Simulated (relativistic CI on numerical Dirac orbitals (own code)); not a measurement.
# Level scheme of Lv CV

Calculated at this level of theory: Dirac-Coulomb-Breit CI, KLI orbitals optimised for each configuration, a model potential for QED, unscaled Slater integrals (own radial code, finite nucleus).

CI space (outside the closed core [Ne]): 3s², 3s3p, 3p², 3s3d, 3d², 3p3d, 3p4s, 3s4s, 3d4s, 3s4p, 3s4d, 3s4f, 3s5s, 3s5p, 4s², 3s5d, 3s5f, 3s5g, 3s6s, 3s6p, 3s6d. Levels of other configurations are missing.

| No. | Configuration | Term | J | E (10³ cm⁻¹) | % | Next component (%) | Lifetime (s) | jj configuration (%) |
| --- | --- | --- | --- | --- | --- | --- | --- | --- |
| 1 | 3s² | ¹S | 0 | 0.0 | 99 |  |  | closed (99) |
| 2 | 3s3p | ³P° | 0 | 2143.0 | 100 |  |  | 3s 3p1/2 (100) |
| 3 | 3s3p | ³P° | 1 | 2391.2 | 68 | 32 ¹P° | 2.57e-11 | 3s 3p1/2 (100) |
| 4 | 3p² | ³P | 0 | 5157.8 | 67 | 33 ¹S | 3.97e-12 | 3p1/2^2 (99) |
| 5 | 3s3p | ³P° | 2 | 32441.9 | 100 |  | 3.90e-12 | 3s 3p3/2 (100) |
| 6 | 3s3p | ¹P° | 1 | 32966.7 | 68 | 32 ³P° | 3.25e-15 | 3s 3p3/2 (100) |
| 7 | 3p² | ¹D | 2 | 35089.5 | 48 | 24 ³P | 2.98e-14 | 3p1/2 3p3/2 (72) |
| 8 | 3p² | ³P | 1 | 35188.2 | 99 | 1 3s3d ³D | 4.56e-15 | 3p1/2 3p3/2 (99) |
| 9 | 3s3d | ³D | 1 | 35470.7 | 99 | 1 3p² ³P | 5.20e-15 | 3s 3d3/2 (99) |
| 10 | 3s3d | ³D | 2 | 35771.0 | 49 | 24 ¹D | 2.66e-15 | 3s 3d3/2 (72) |
| 11 | 3p3d | ³F° | 2 | 37735.3 | 75 | 20 ¹D° | 4.81e-12 | 3p1/2 3d3/2 (100) |
| 12 | 3p3d | ³D° | 1 | 38338.6 | 50 | 33 ¹P° | 4.18e-15 | 3p1/2 3d3/2 (100) |
| 13 | 3s3d | ³D | 3 | 40700.0 | 100 |  | 2.66e-13 | 3s 3d5/2 (100) |
| 14 | 3s3d | ¹D | 2 | 40951.0 | 63 | 36 ³D | 1.60e-13 | 3s 3d5/2 (99) |
| 15 | 3p3d | ³P° | 2 | 43306.9 | 48 | 35 ³D° | 2.46e-13 | 3p1/2 3d5/2 (100) |
| 16 | 3p3d | ³F° | 3 | 43363.7 | 46 | 32 ¹F° | 2.76e-13 | 3p1/2 3d5/2 (100) |
| 17 | 3p² | ³P | 2 | 65582.0 | 66 | 34 ¹D | 2.19e-15 | 3p3/2^2 (100) |
| 18 | 3p² | ¹S | 0 | 65876.0 | 67 | 33 ³P | 2.21e-15 | 3p3/2^2 (100) |
| 19 | 3p3d | ³D° | 2 | 68291.5 | 53 | 21 ¹D° | 2.46e-15 | 3p3/2 3d3/2 (100) |
| 20 | 3p3d | ³F° | 3 | 68415.9 | 53 | 39 ¹F° | 2.55e-15 | 3p3/2 3d3/2 (100) |
| 21 | 3p3d | ³P° | 1 | 68436.3 | 55 | 39 ³D° | 2.44e-15 | 3p3/2 3d3/2 (100) |
| 22 | 3p3d | ³P° | 0 | 68446.2 | 100 |  | 2.43e-15 | 3p3/2 3d3/2 (100) |
| 23 | 3d² | ³F | 2 | 71163.5 | 69 | 27 ¹D | 2.81e-15 | 3d3/2^2 (100) |
| 24 | 3d² | ³P | 0 | 71575.4 | 62 | 37 ¹S | 2.72e-15 | 3d3/2^2 (100) |
| 25 | 3p3d | ³F° | 4 | 73371.0 | 100 |  | 4.52e-15 | 3p3/2 3d5/2 (100) |
| 26 | 3p3d | ¹D° | 2 | 73534.6 | 45 | 43 ³P° | 4.29e-15 | 3p3/2 3d5/2 (100) |
| 27 | 3p3d | ³D° | 3 | 73771.4 | 69 | 29 ¹F° | 4.35e-15 | 3p3/2 3d5/2 (100) |
| 28 | 3p3d | ¹P° | 1 | 73963.0 | 61 | 28 ³P° | 4.17e-15 | 3p3/2 3d5/2 (100) |
| 29 | 3d² | ³F | 3 | 76345.6 | 100 |  | 5.53e-15 | 3d3/2 3d5/2 (100) |
| 30 | 3d² | ³P | 2 | 76507.5 | 50 | 25 ¹D | 5.39e-15 | 3d3/2 3d5/2 (100) |
| 31 | 3d² | ¹G | 4 | 76537.7 | 78 | 22 ³F | 5.68e-15 | 3d3/2 3d5/2 (100) |
| 32 | 3d² | ³P | 1 | 76611.5 | 100 |  | 5.32e-15 | 3d3/2 3d5/2 (100) |
| 33 | 3d² | ³F | 4 | 81645.0 | 78 | 22 ¹G | 1.33e-13 | 3d5/2^2 (100) |
| 34 | 3d² | ¹D | 2 | 81808.1 | 48 | 45 ³P | 1.19e-13 | 3d5/2^2 (100) |
| 35 | 3d² | ¹S | 0 | 82193.1 | 62 | 38 ³P | 8.11e-14 | 3d5/2^2 (100) |
| 36 | 3s4s | ³S | 1 | 84513.8 | 100 |  | 1.31e-15 | 3s 4s (100) |
| 37 | 3s4s | ¹S | 0 | 84786.7 | 100 |  | 1.34e-15 | 3s 4s (100) |
| 38 | 3s4p | ³P° | 0 | 85632.5 | 100 |  | 4.24e-15 | 3s 4p1/2 (100) |
| 39 | 3s4p | ³P° | 1 | 85642.8 | 67 | 33 ¹P° | 1.44e-15 | 3s 4p1/2 (100) |
| 40 | 3p4s | ³P° | 0 | 87064.0 | 100 |  | 1.68e-15 | 3p1/2 4s (100) |
| 41 | 3p4s | ³P° | 1 | 87084.9 | 67 | 33 ¹P° | 1.47e-15 | 3p1/2 4s (100) |
| 42 | 3s4p | ³P° | 2 | 97837.2 | 100 |  | 6.83e-15 | 3s 4p3/2 (100) |
| 43 | 3s4p | ¹P° | 1 | 97915.3 | 67 | 33 ³P° | 4.74e-15 | 3s 4p3/2 (100) |
| 44 | 3s4d | ³D | 1 | 98952.0 | 100 |  | 1.65e-15 | 3s 4d3/2 (100) |
| 45 | 3s4d | ³D | 2 | 98957.5 | 61 | 39 ¹D | 1.64e-15 | 3s 4d3/2 (100) |

Energies count from the lowest computed level; ° marks odd parity; lifetimes are radiative, by E1, M1, E2, M2 decay to levels of this space only; some are left blank where a channel outside the calculation adds to the decay or the decay crosses a small, uncertain gap. Filled j subshells are mostly left out of the jj labels.

The mean weight of the leading LS term, summed over parents, in these 45 levels is 75 %, and that of the leading jj configuration (from the same eigenvectors) 99 %, so jj coupling describes them better and the LS labels are nominal.

At this charge energies of transitions that change n are usually good to better than 1 %, and those within a shell (Δn = 0) to a few per cent.

LS names give the leading component of a level, which can be under half, so a name can repeat, a term be missing and a line seem to break the LS rules.

Timing: the calculation behind this took 2.1 s of wall time on one thread (processor not recorded).
